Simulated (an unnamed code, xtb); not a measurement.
Relative energy of two structures of CH7InN2O

Structure X: a singlet given by its coordinates. Structure Y: `C[O][In]([NH2])[NH2]`, a singlet. Both are isolated molecules in the gas phase, relaxed with PBE0-D4/def2-SVP; the shapes shown needn't be the lowest conformers.

X (Å):

```xyz
12

C    -1.5071   -1.0725    0.7674
In    0.4326    0.8295    0.7107
N    -0.1086   -1.5355    0.4942
N    -1.4730    0.2165    1.3824
O     0.3139    1.2653   -1.2517
H    -0.0183   -2.0642   -0.3744
H     0.2583   -2.1134    1.2510
H    -2.0636   -1.8201    1.3626
H    -1.9905   -1.0250   -0.2257
H    -1.5719    0.1514    2.3927
H     1.7952    1.3082    1.6556
H     1.0707    1.7703   -1.5653
```

Close contacts (Å): C1–In2 2.72, C1–N3 1.50, C1–N4 1.43, In2–N3 2.44, In2–N4 2.11, In2–O5 2.01, C1–H8 1.11, C1–H9 1.11, In2–H11 1.73, N3–H6 1.02, N3–H7 1.02, N4–H10 1.02, O5–H12 0.96.

Y (Å):

```yaml
atoms:
  - { symbol: C, position_ang: [-0.7929, -2.4921, 0.8464] }
  - { symbol: In, position_ang: [-0.0460, 0.3948, 0.4643] }
  - { symbol: N, position_ang: [-1.9180, 0.9772, -0.0693] }
  - { symbol: N, position_ang: [1.6868, 1.4335, 0.3225] }
  - { symbol: O, position_ang: [0.2304, -1.5530, 0.8605] }
  - { symbol: H, position_ang: [-1.5957, -2.2910, 1.5880] }
  - { symbol: H, position_ang: [-0.3821, -3.4883, 1.0969] }
  - { symbol: H, position_ang: [-1.2911, -2.5956, -0.1403] }
  - { symbol: H, position_ang: [-2.1343, 1.9633, 0.0508] }
  - { symbol: H, position_ang: [-2.6718, 0.4325, 0.3424] }
  - { symbol: H, position_ang: [2.4656, 1.0049, 0.8169] }
  - { symbol: H, position_ang: [1.6483, 2.4175, 0.5743] }
```

Energies in hartree; the thermal terms are from GFN2-xTB frequencies at re-optimised GFN2-xTB minima (ideal gas, soft modes damped towards free rotors, one conformer each, 298.15 K, 1 atm) and include the zero-point energy:

```
                              X           Y
E, CCSD(T)/def2-SVP  −415.568104  −415.564084
    E, MP2/def2-SVP  −415.502385  −415.499250
  E, MP2/def2-TZVPP  −416.159132  −416.161165
  zero-point energy     0.084880     0.085407
       H(298 K) − E     0.094277     0.096346
       G(298 K) − E     0.051573     0.049297
```

Correct the CCSD(T) difference for the basis set by the MP2 change, then work out ΔE, ΔE₀, ΔH and ΔG for X → Y in kcal/mol (1 Eh = 627.51 kcal/mol) and the equilibrium ratio [Y]/[X].

1. Differences Y − X: CCSD(T) +0.004020, MP2 in the small set +0.003135, MP2 in the large set −0.002033 Eh.
2. ΔE = +0.004020 + (−0.002033 − (+0.003135)) = −0.001148 Eh = −0.72 kcal/mol.
3. ΔE₀ = ΔE + ΔZPE = −0.001148 + (+0.000527) Eh = −0.39 kcal/mol.
4. ΔH = ΔE + (+0.002069) Eh = +0.58 kcal/mol.
5. ΔG = ΔE + (−0.002276) Eh = −2.15 kcal/mol, so ΔS = (ΔH − ΔG)/T = +38.3 J/(mol K).
6. kT = 0.9442 mEh, so K = [Y]/[X] = exp(−ΔG/kT) = exp(+3.63) ≈ 38.

The sums favour Y, but ΔE leans on the basis-set step (CCSD(T) alone has the other sign or is under 1 kcal/mol), so the order isn't settled. An error of 1 kcal/mol in ΔG would change K by a factor of 5.4. The basis-set step is large, which makes the value less sure. Mirror images and further conformers aren't counted.

Other levels gave ΔE = +12.6 (GFN2-xTB); −2.1 (HF/STO-3G, GFN2-xTB geometries); +1.0 (r2SCAN-D4/def2-SVP, GFN2-xTB geometries); +4.3 (PBE0-D4/def2-SVP); +0.3 (HF/def2-SVP); +2.0 (MP2/def2-SVP); +2.5 (CCSD(T)/def2-SVP) kcal/mol. The correlated steps freeze 8 core orbitals; the filled d shell of In is correlated, in a basis made for valence electrons. Atoms past krypton carry core potentials in the def2 sets, without spin–orbit terms. Programs: unnamed code, xtb 6.7.1.

Wall times with 12 atoms in the input: unnamed code (10 runs), 0.71 s to 3 min each. They ran on 2 threads of AMD EPYC 7R43 (Zen 3). The times give a sense of scale. The hosts were shared with other jobs. The unnamed code was a development build.
